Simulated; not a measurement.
Question: Cm II, configuration [Rn] 5f7 7s2. All-electron calculation, scalar-relativistic Kohn-Sham, PBE, spin-polarised, spherical densities, finite nucleus; open shells are filled with parallel spins first (spin-orbit coupling, left out, can overturn this in heavy ions); Fermi nuclear charge, rms radius 5.8153 fm; hard spherical wall at 3.5 bohr. Program: a radial shooting solver on a logarithmic mesh with Libxc functionals. Some entries of the table are withheld. Estimate them.

orbital  occ.  eigenvalue (eV)  <r> (bohr)  <r^2> (bohr^2)
1s down     1        -128698.5     0.01280       0.0002317
1s up       1        -128698.5     0.01280       0.0002317
2s up       1        -24466.09     0.05371        0.003441
2s down     1        -24466.07     0.05371        0.003441
2p up       3        -20022.29     0.05065        0.003149
2p down     3        -20022.27     0.05065        0.003149
3s up       1        -6262.982      0.1387         0.02205
3s down     1        -6262.170      0.1387         0.02205
3p up       3        -5041.371      0.1439         0.02404
3p down     3        -5040.515      0.1439         0.02404
3d up       5        -4047.044      0.1312         0.02010
3d down     5        -4046.374      0.1312         0.02009
4s up       1        -1635.816      0.2989          0.1008
4s down     1        -1635.298      0.2989          0.1008
4p up       3        -1237.235      0.3237          0.1190
4p down     3        -1236.810      0.3238          0.1189
4d up       5        -859.1328      0.3351          0.1291
4d down     5        -858.6593      0.3351          0.1291
4f up       7        -467.3294      0.3276          0.1251
4f down     7        -466.5587      0.3275          0.1249
5s up       1        -371.5556      0.6145          0.4219
5s down     1        -368.9890      0.6128          0.4196
5p up       3        -246.1206      0.6940          0.5403
5p down     3        -242.7634      0.6916          0.5368
5d up       5        -120.1981      0.8076          0.7403
5d down     5        -116.1413      0.8048          0.7360
6s up       1         -56.2975       1.348           2.026
6s down     1         -52.4558       1.363           2.073
6p up       3         -26.3012       1.630           2.941
6p down     3         -23.4736       1.657           3.034
5f up       7          -6.6902       1.193           1.687
5f down     0          -2.6469       1.220           1.775
6d up       0              (1)       1.985             (2)
6d down     0              (3)       2.009             (4)
7s up       1           9.9246       2.196           5.278
7s down     1          11.3178       2.198           5.295
7p up       0          27.7884         (5)           5.337
7p down     0          29.3981         (6)           5.309
6f up       0          33.5960       2.139           5.133
6f down     0          35.0005       2.127           5.108

Answer: 
(1) 6d up eigenvalue (eV): 2.6592
(2) 6d up <r^2> (bohr^2): 4.272
(3) 6d down eigenvalue (eV): 4.3612
(4) 6d down <r^2> (bohr^2): 4.367
(5) 7p up <r> (bohr): 2.182
(6) 7p down <r> (bohr): 2.173

Timing: the calculation behind this took 0.31 s on one thread (processor not recorded).
